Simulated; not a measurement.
Reactions of H$_{2}$O$_{2}$Sn, SMILES `[OH][Sn][OH]`.

Isolated molecules relaxed with PBE0-D4/def2-TZVP; ΔE leaves out vibrations. CCSD(T)/CBS is the MP2 limit (def2-TZVPP, def2-QZVPP) plus CCSD(T) − MP2 in def2-TZVPP, frozen cores. This one scheme is used for every species. Functionals use def2-TZVPP. def2 core potentials past Kr. For Sn outer-core shells are correlated without core-valence functions, which leaves a few kJ/mol of doubt a bond. Each species was taken in one conformer, which may not be the lowest.

```json
{"reaction": "`[OH][Sn][OH]` + ethane → `C[CH2][Sn][OH]` + H₂O", "CCSD/CBS(def2) (kcal/mol)": "27.3", "LDA (SPW92) (kcal/mol)": "26.6", "CCSD(T)/def2-SVP (kcal/mol)": "26.4", "CCSD(T)/CBS(def2) (kcal/mol)": "26.9"}
{"reaction": "`[OH][Sn][OH]` + NH₃ → `[NH2][Sn][OH]` + H₂O", "CCSD/CBS(def2) (kcal/mol)": "8.3", "LDA (SPW92) (kcal/mol)": "8.3", "CCSD(T)/def2-SVP (kcal/mol)": "8.3", "CCSD(T)/CBS(def2) (kcal/mol)": "8.4"}
{"reaction": "`[OH][Sn][OH]` + silanol → `[OH][Sn][O][SiH3]` + H₂O", "CCSD/CBS(def2) (kcal/mol)": "-5.8", "LDA (SPW92) (kcal/mol)": "-3.6", "CCSD(T)/def2-SVP (kcal/mol)": "-7.2", "CCSD(T)/CBS(def2) (kcal/mol)": "-5.9"}
{"reaction": "`[OH][Sn][OH]` + CH₃SH → `C[S][Sn][OH]` + H₂O", "CCSD/CBS(def2) (kcal/mol)": "-4.8", "LDA (SPW92) (kcal/mol)": "-6.6", "CCSD(T)/def2-SVP (kcal/mol)": "-5.5", "CCSD(T)/CBS(def2) (kcal/mol)": "-5.5"}
{"reaction": "`[OH][Sn][OH]` + H₂S → `[OH][Sn][SH]` + H₂O", "CCSD/CBS(def2) (kcal/mol)": "-5.7", "LDA (SPW92) (kcal/mol)": "-6.3", "CCSD(T)/def2-SVP (kcal/mol)": "-5.2", "CCSD(T)/CBS(def2) (kcal/mol)": "-5.9"}
{"reaction": "`[OH][Sn][OH]` + `SC1CCCC1` → `[OH][Sn][SH]` + `OC1CCCC1`", "CCSD/CBS(def2) (kcal/mol)": "2.4", "LDA (SPW92) (kcal/mol)": "-0.8", "CCSD(T)/def2-SVP (kcal/mol)": "-1.7", "CCSD(T)/CBS(def2) (kcal/mol)": "2.8"}
{"reaction": "`[OH][Sn][OH]` + HCl → `[OH][Sn][Cl]` + H₂O", "CCSD/CBS(def2) (kcal/mol)": "-14.8", "LDA (SPW92) (kcal/mol)": "-13.3", "CCSD(T)/def2-SVP (kcal/mol)": "-13.3", "CCSD(T)/CBS(def2) (kcal/mol)": "-14.4"}
{"reaction": "`[OH][Sn][OH]` + `O[B-]1(Cl)OC(C(F)(F)F)=CC(C(F)(F)F)=[O+]1` → `[OH][Sn-]1[O]C(C(F)(F)F)=CC(C(F)(F)F)=[O+]1` + `OB(O)Cl`", "CCSD/CBS(def2) (kcal/mol)": "-24.3", "LDA (SPW92) (kcal/mol)": "-17.6", "CCSD(T)/def2-SVP (kcal/mol)": "-28.5", "CCSD(T)/CBS(def2) (kcal/mol)": "-23.4"}
{"reaction": "`[OH][Sn][OH]` + `FC(F)(F)C1=CC(C(F)(F)F)=[O+][Al-]([F])([Cl])[O]1` → `[OH][Sn-]1[O]C(C(F)(F)F)=CC(C(F)(F)F)=[O+]1` + `[OH][Al]([F])[Cl]`", "CCSD/CBS(def2) (kcal/mol)": "10.1", "LDA (SPW92) (kcal/mol)": "12.3", "CCSD(T)/def2-SVP (kcal/mol)": "9.6", "CCSD(T)/CBS(def2) (kcal/mol)": "9.7"}
{"reaction": "`[OH][Sn][OH]` + CH₃OH → `C[O][Sn][OH]` + H₂O", "CCSD/CBS(def2) (kcal/mol)": "0.4", "LDA (SPW92) (kcal/mol)": "0.3", "CCSD(T)/def2-SVP (kcal/mol)": "-0.9", "CCSD(T)/CBS(def2) (kcal/mol)": "0.0"}
```

Largest T1 diagnostic: 0.018, for `[OH][Sn][OH]`.

Wall-clock times of runs on species here (2 to 18 atoms): CCSD(T)/def2-SVP single point (23 runs), 0.1 to 21 s each on 2 to 11 threads, plus one NVIDIA H100 GPU for 5 of the runs; MP2/def2-QZVPP single point (12 runs), 4.1 to 43 s each on 2 to 11 threads, plus one NVIDIA H100 GPU for 5 of the runs; PBE0-D4/def2-TZVP relaxation (23 runs), 0.6 to 95 s each on 2 to 11 threads, plus one NVIDIA H100 GPU for 6 of the runs; PBE0-D4/def2-TZVP vibrational analysis (20 runs), 0.8 s to 4 min each on 2 to 4 threads, plus one NVIDIA H100 GPU for 3 of the runs. They ran on various AMD EPYC, Arm Neoverse and Intel Xeon processors (where recorded). Some hosts and some GPUs were shared, and the program was a development build.
